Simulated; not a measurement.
Consider the formal exchange of groups at a C–Si bond: `F[SiH]([SiH3])C[SiH3]` + `C=[Se]` → `[SiH3]CC=[Se]` + `F[SiH2][SiH3]`.

Isolated molecules relaxed with PBE0-D4/def2-TZVP; ΔE leaves out vibrations. CCSD(T)/CBS is the MP2 limit (def2-TZVPP, def2-QZVPP) plus CCSD(T) − MP2 in def2-TZVPP, frozen cores. For Se outer-core shells are correlated without core-valence functions, which leaves a few kJ/mol of doubt a bond. Scalar relativity is left out up to krypton. Each species was taken in one conformer, which may not be the lowest.

```tsv
species	HF/def2-TZVPP energy (Eh)
`F[SiH]([SiH3])C[SiH3]`	-1009.50921
`C=[Se]`	-2438.84671
`[SiH3]CC=[Se]`	-2768.01272
`F[SiH2][SiH3]`	-680.33593
```

(1) Work out ΔE.

Largest T1 diagnostic among the species: 0.016.

## Answers

(1) ΔE = (-2768.01272) + (-680.33593) − (-1009.50921) − (-2438.84671) = 0.00727 Eh = +19.1 kJ/mol. CCSD(T)/CBS gives +28.4 kJ/mol.

In def2-TZVPP, CCSD(T) changes the Hartree–Fock value by +9.5 kJ/mol (the triples alone add −0.1 kJ/mol) and MP2 changes it by +4.9 kJ/mol. The D4 term adds +4.2 kJ/mol with B3LYP and +2.7 kJ/mol with PBE0; it sums over pairs of atoms, weighted by their polarisabilities, and B3LYP, whose exchange is more repulsive, gets the larger term.

B3LYP here is the variant with VWN-RPA as its local correlation; programs differ in this.

Wall-clock times of runs on species here (4 to 14 atoms): PBE0-D4/def2-TZVPP single point (4 runs), 0.55 to 2.8 s each on 2 to 4 threads, plus one NVIDIA H100 GPU for one of the runs; CCSD(T)/def2-QZVPP single point, 33 s on 4 threads. They ran on various AMD EPYC and Arm Neoverse processors (where recorded). Some hosts and some GPUs were shared, and the program was a development build.
